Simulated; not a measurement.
All-electron atom: Pu III in [Rn] 5f6. Calculated with a radial shooting solver on a logarithmic mesh with Libxc functionals: Dirac Kohn-Sham, PBE, spin-unpolarised, spherical densities, finite nucleus; open shells fill j = l - 1/2 first; Fermi nuclear charge, rms radius 5.8948 fm.

Normalised radial functions P(r) = r R(r) (large component), r in bohr:

r           5p3/2
0.001181   0.0045
0.001613   0.0078
0.002203   0.0137
0.003034   0.0240
0.004145   0.0408
0.005709   0.0690
0.007799   0.1117
0.01074    0.1757
0.01467    0.2577
0.02004    0.3469
0.0276     0.4090
0.03771    0.3755
0.05193    0.1703
0.07095   -0.1924
0.09771   -0.5293
0.1335    -0.4615
0.1824     0.1449
0.2511     0.7732
0.3431     0.5220
0.4725    -0.5898
0.6455    -1.3682
0.8889    -1.1375
1.214     -0.4944
1.659     -0.1139
2.285     -0.0117
3.121     -0.0005
4.298     0.0000
5.872     0.0000
8.087     0.0000
11.05     0.0000

5p3/2: eigenvalue -219.31 eV, 3 radial nodes at r = 0.0608, 0.172, 0.404 bohr, <r> = 0.744 bohr, 90 % of the charge inside 1.06 bohr.

The calculation behind this needed 0.27 s of wall time on one thread (processor not recorded).
